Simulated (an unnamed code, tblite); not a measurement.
Removing and adding an electron: WCp2(C2H2) (C12H12W). Charge 0, multiplicity 1. Geometry: PBE-D4/def2-SVP. The unnamed code, gas phase; energy differences of separate SCF runs; the oxidised species was run as a doublet alone; the reduced species was run as a doublet alone.

| atom | x (Å) | y (Å) | z (Å) |
| --- | --- | --- | --- |
| W1 | -0.088 | 0.111 | 0.036 |
| C2 | -0.033 | -1.764 | -1.261 |
| C3 | -0.284 | -0.638 | -2.137 |
| C4 | -1.583 | -0.143 | -1.791 |
| C5 | -2.100 | -0.909 | -0.706 |
| C6 | -1.142 | -1.908 | -0.339 |
| H7 | 0.832 | -2.430 | -1.318 |
| H8 | 0.331 | -0.313 | -2.984 |
| H9 | -2.071 | 0.728 | -2.240 |
| H10 | -3.048 | -0.718 | -0.191 |
| H11 | -1.282 | -2.702 | 0.402 |
| C12 | 1.994 | -0.730 | 0.438 |
| C13 | 1.303 | -0.658 | 1.710 |
| C14 | 1.116 | 0.734 | 1.987 |
| C15 | 1.634 | 1.499 | 0.901 |
| C16 | 2.162 | 0.610 | -0.089 |
| H17 | 2.373 | -1.644 | -0.025 |
| H18 | 1.086 | -1.490 | 2.388 |
| H19 | 0.595 | 1.145 | 2.858 |
| H20 | 1.574 | 2.589 | 0.809 |
| H21 | 2.703 | 0.896 | -0.997 |
| C22 | -1.076 | 2.019 | 0.050 |
| C23 | -1.551 | 1.317 | 1.047 |
| H24 | -1.175 | 3.009 | -0.422 |
| H25 | -2.271 | 1.390 | 1.876 |

In the def2 sets W takes a core potential; there is no spin–orbit coupling. The xTB rows come from tblite. Single mean-field runs in def2-TZVP are fitted with def2-universal-jkfit. HOMO above LUMO, or a gap near zero within one spin, warns that the state may not be the lowest or that an electron is smeared out.

| level | −HOMO (eV) | vertical IE (eV) | −LUMO (eV) | vertical EA (eV) | HOMO–LUMO gap (eV) | IE − EA (eV) | remarks |
| --- | --- | --- | --- | --- | --- | --- | --- |
| GFN2-xTB | 7.49 | 10.21 | 5.69 | 3.31 | 1.80 | 6.90 | – |
| PBE-D4/def2-TZVP | 3.60 | 5.98 | 0.92 | -1.16 | 2.68 | 7.14 | HOMO above zero (-1 doublet), gap within one spin near zero (-1 doublet) |
| r2SCANh-D4/def2-TZVP | 4.09 | 5.80 | 0.32 | -1.43 | 3.77 | 7.24 | HOMO above zero (-1 doublet) |
| PBE0-D4/def2-TZVP | 4.53 | 5.87 | -0.08 | -1.46 | 4.61 | 7.32 | HOMO above zero (-1 doublet) |

Q: Estimate the rows for GFN1-xTB, r2SCAN-D4/def2-TZVP, r2SCAN0-D4/def2-TZVP, ωB97X-V/def2-TZVP.

A: 
```json
{"level": "GFN1-xTB", "−HOMO (eV)": "9.62", "vertical IE (eV)": "12.17", "−LUMO (eV)": "6.53", "vertical EA (eV)": "4.07", "HOMO–LUMO gap (eV)": "3.09", "IE − EA (eV)": "8.10", "remarks": "–"}
{"level": "r2SCAN-D4/def2-TZVP", "−HOMO (eV)": "3.72", "vertical IE (eV)": "5.83", "−LUMO (eV)": "0.68", "vertical EA (eV)": "-1.35", "HOMO–LUMO gap (eV)": "3.05", "IE − EA (eV)": "7.18", "remarks": "HOMO above zero (-1 doublet)"}
{"level": "r2SCAN0-D4/def2-TZVP", "−HOMO (eV)": "4.65", "vertical IE (eV)": "5.77", "−LUMO (eV)": "-0.21", "vertical EA (eV)": "-1.55", "HOMO–LUMO gap (eV)": "4.86", "IE − EA (eV)": "7.32", "remarks": "HOMO above zero (-1 doublet)"}
{"level": "ωB97X-V/def2-TZVP", "−HOMO (eV)": "6.70", "vertical IE (eV)": "5.83", "−LUMO (eV)": "-2.22", "vertical EA (eV)": "-1.92", "HOMO–LUMO gap (eV)": "8.92", "IE − EA (eV)": "7.74", "remarks": "HOMO above zero (-1 doublet)"}
```

   A HOMO above zero means that the electron is unbound at that level or that self-interaction error raises the level; the energy of removing that electron tells which. Raw xTB energy differences between charge states are shifted by several eV; the methods need an empirical correction for them. Sets without diffuse functions give affinities that are too small. A negative affinity means that the extra electron isn't bound; its size then hangs on the basis.

Wall times with 25 atoms in the input: PBE-D4/def2-TZVP single point in the unnamed code (3 runs), 2.3 to 5 s each on one NVIDIA H100 GPU, with 2 threads; PBE0-D4/def2-TZVP single point in the unnamed code (3 runs), 2.7 to 7 s each on one NVIDIA H100 GPU, with 2 threads; r2SCANh-D4/def2-TZVP single point in the unnamed code (3 runs), 3.9 to 7 s each on one NVIDIA H100 GPU, with 2 threads; r2SCAN-D4/def2-TZVP single point in the unnamed code (3 runs), 3.9 to 6 s each on one NVIDIA H100 GPU, with 2 threads; r2SCAN0-D4/def2-TZVP single point in the unnamed code (3 runs), 3.7 to 11 s each on one NVIDIA H100 GPU, with 2 threads; wB97X-V/def2-TZVP single point in the unnamed code (3 runs), 4.5 to 12 s each on one NVIDIA H100 GPU, with 2 threads. They ran on 2 threads of AMD EPYC 7R13, plus one NVIDIA H100 GPU. Each time covers all that its run computed. The hosts and some GPUs were shared with other jobs. The unnamed code was a development build.
